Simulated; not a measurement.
Isoelectronic series with 60 electrons, each ion in its NIST ground configuration. All-electron calculation, Dirac Kohn-Sham, PBE, spin-unpolarised, spherical densities, point nucleus; open shells fill j = l - 1/2 first. Program: a radial shooting solver on a logarithmic mesh with Libxc functionals. Total energies (hartree) and mean radii <r> (bohr) (* marks an orbital that is empty in some or all of the ions):

ion            configuration  E (hartree)   4f5/2  5p3/2*
Nd              [Xe] 4f4 6s2   -9629.9089   1.124   1.760
Tb5+   [Kr] 4d10 4f7 5s2 5p5  -11713.0620  0.7662   1.439
Yb10+     [Kr] 4d10 4f12 5s2  -14045.3194  0.6454   1.215
Re15+     [Kr] 4d10 4f12 5s2  -16640.2602  0.5203   1.014
Hg20+     [Kr] 4d10 4f13 5s1  -19507.1220  0.4471  0.8793
At25+         [Kr] 4d10 4f14  -22663.9988  0.3942  0.7771
Th30+         [Kr] 4d10 4f14  -26127.3875  0.3506  0.6937
Am35+         [Kr] 4d10 4f14  -29923.1806  0.3163  0.6268
Fm40+         [Kr] 4d10 4f14  -34084.2009  0.2885  0.5718

4f5/2 drops below 5p3/2 between Tb5+ and Yb10+.

Cost: 9 timed runs behind this took 0.14 to 0.23 s of wall time each (median 0.19 s), on one thread (processor not recorded).
